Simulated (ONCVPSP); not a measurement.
## Logarithmic derivatives: mendelevium (Md), ONCV

* Element: Md
* Generator: ONCVPSP 4.0.1
* Type: optimised norm-conserving Vanderbilt (ONCV)
* Functional: LDA (Perdew-Zunger)
* Relativity: scalar-relativistic
* Frozen core: [Xe] 4f14 5d10
* Valence charge: 23
* Reference configuration: 5f13 6s2 6p6 7s2
* Partial waves: 6s+7s: rc 2.20 bohr, ncon 4, nbas 7, qcut 4.3 1/bohr, 2 projectors; 6p: rc 2.05 bohr, ncon 4, nbas 7, qcut 8.5 1/bohr, 2 projectors, debl 3.3 Ha; d scattering state at 0.04 Ha: rc 2.30 bohr, ncon 3, nbas 6, qcut 3.8 1/bohr, 2 projectors, debl 1.1 Ha; 5f: rc 1.25 bohr, ncon 4, nbas 8, qcut 11.2 1/bohr, 2 projectors, debl 3.7 Ha
* Local potential: polynomial inside 1.15 bohr (lpopt 5, dvloc0 1 Ha)
* Core correction: Teter function, fcfact 4.25, rcfact 1.05

In the d channel the program set the typed energies aside and used 0.050, 1.150 Ha.

The phase is arctan(r·R′/R) of the radial function R(r), unwrapped; energies in Ha, scanned from -4 to 5 Ha. A pole is an energy at which the radial function vanishes at the test radius. The pseudo phase is shifted by a multiple of π to meet the all-electron one at the reference energy, and phase errors are pseudo minus all-electron; the curves can meet again beyond the range given. Levels narrower than the energy grid can be missing from the lists of poles. n/a: not evaluated, since a narrow level or a reset projector energy made the automatic matching unsafe.

| channel | radius (bohr) | reference energy (Ha) | poles, all-electron | poles, pseudo | unbroken range about the reference energy with phases within 0.05 rad | phase error 1 Ha above the reference energy (rad) |
| --- | --- | --- | --- | --- | --- | --- |
| s | 2.23 | -0.16 | -2.16, 3.26 | -2.16, 3.20 | n/a | n/a |
| p | 2.09 | -0.94 | -0.28 | -0.28 | below 3.4 | -0.000 |
| d | 2.34 | 0.05 | 1.16 | 1.16, 4.93 | below 2.9 | -0.000 |
| f | 1.27 | -0.20 | 1.43 | 1.43 | the whole range | +0.000 |

Note: ghosts flagged at negative energy: s at -82.3 eV; GHOST(+) flagged for p at 93.1 eV, d at 142.3 eV. A true bound ghost makes a file unfit for plane-wave use.

Phases in the f channel:

| E (Ha) | all-electron | pseudo |
| --- | --- | --- |
| -3.98 | 1.145 | 1.145 |
| -3.50 | 1.091 | 1.091 |
| -3.02 | 1.013 | 1.013 |
| -2.54 | 0.894 | 0.894 |
| -2.06 | 0.690 | 0.690 |
| -1.58 | 0.309 | 0.309 |
| -1.10 | -0.310 | -0.310 |
| -0.62 | -0.870 | -0.870 |
| -0.14 | -1.187 | -1.187 |
| 0.34 | -1.363 | -1.363 |
| 0.82 | -1.474 | -1.474 |
| 1.30 | -1.553 | -1.553 |
| 1.78 | -1.615 | -1.615 |
| 2.26 | -1.668 | -1.668 |
| 2.74 | -1.718 | -1.718 |
| 3.22 | -1.770 | -1.770 |
| 3.70 | -1.825 | -1.825 |
| 4.18 | -1.891 | -1.891 |
| 4.66 | -1.975 | -1.975 |

Run time: the ONCVPSP run behind this took 6.4 s of wall time on one thread (processor not recorded).
